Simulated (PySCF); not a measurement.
Heteroatom series: benzo-fused heterole. All species are isolated molecules in the gas phase. Strings in code marks are SMILES.

The S1–T1 gap (TDA) from two functionals at the same geometries (PBE0-D3(BJ)/def2-SVP), both in PySCF: PBE-D3(BJ)/def2-TZVP and ωB97X-D3(BJ)/def2-TZVP. Excitations are Tamm–Dancoff values on a coarser integration grid. The basis has no diffuse functions, so Rydberg states are missing or too high.

| species | ωB97X-D3(BJ)/def2-TZVP (eV) |
|---|---|
| E = O (`c1ccc2occc2c1`) | 1.59 |
| E = [Se] (`c1ccc2[se]ccc2c1`) | 1.41 |
| E = [NH] (`c1ccc2[nH]ccc2c1`) | 1.57 |
| E = N(C) (`c1c2c(cccc2)n(C)c1`) | 1.53 |
| E = [BH] (`B1C=Cc2ccccc21`) | 0.94 |
| E = B(C) (`CB1C=Cc2ccccc21`) | 1.02 |

Question: What does PBE-D3(BJ)/def2-TZVP give for each?

Answer: 
- E = O (`c1ccc2occc2c1`): 1.28
- E = [Se] (`c1ccc2[se]ccc2c1`): 0.96
- E = [NH] (`c1ccc2[nH]ccc2c1`): 1.18
- E = N(C) (`c1c2c(cccc2)n(C)c1`): 1.06
- E = [BH] (`B1C=Cc2ccccc21`): 0.66
- E = B(C) (`CB1C=Cc2ccccc21`): 0.71
Over these rows, drawn at random from the members with no instability flagged (it was tested for open shells, ions and some series alone), PBE minus ωB97X-D3(BJ): mean -0.37 eV, from -0.47 eV to -0.28 eV.
